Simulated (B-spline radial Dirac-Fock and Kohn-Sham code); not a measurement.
## The free lawrencium atom: differential elastic cross section for electrons at 66.5 eV

Calculated with a radial B-spline solver, using relativistic (Dirac) partial waves in the static field of the Dirac-Fock atom with Furness-McCarthy exchange, without polarisation or absorption potentials. Below a few hundred eV the neglected polarisation potential matters, most of all at small angles.

```
θ (°)  dσ/dΩ (a₀²/sr)  Sherman function
    5             225             0.004
   10             144             0.011
   15            77.4             0.023
   20            38.0             0.045
   25            18.1             0.078
   30            8.65             0.117
   35            4.39             0.136
   40            2.52             0.094
   45            1.64            -0.018
   50            1.11            -0.171
   55           0.695            -0.360
   60           0.376            -0.626
   65           0.183            -0.949
   70           0.127            -0.753
   75           0.170            -0.157
   80           0.248             0.059
   85           0.300             0.068
   90           0.306            -0.027
   95           0.286            -0.216
  100           0.288            -0.441
  105           0.350            -0.536
  110           0.480            -0.482
  115           0.637            -0.391
  120           0.752            -0.317
  125           0.756            -0.269
  130           0.620            -0.245
  135           0.377            -0.250
  140           0.128            -0.315
  145          0.0105             0.227
  150           0.151             0.201
  155           0.615             0.071
  160            1.37             0.032
  165            2.30             0.016
  170            3.18             0.008
  175            3.83             0.003
```

The total elastic cross section is 58.3 a₀², the first transport cross section 9.08 a₀² and the second, weighted with (3/2) sin²θ, 11.5 a₀². The mean deflection is ⟨1 − cos θ⟩ = 0.156, and 6.1 % of the collisions scatter beyond 90°.

On this grid of angles the cross section has minima near 70°, 95°, 145°, from interference among the few low partial waves with large phase shifts.

Phase shifts modulo π (rad) for κ = −1 to −5: 1.059, 1.388, 1.443, 0.713, 0.984.
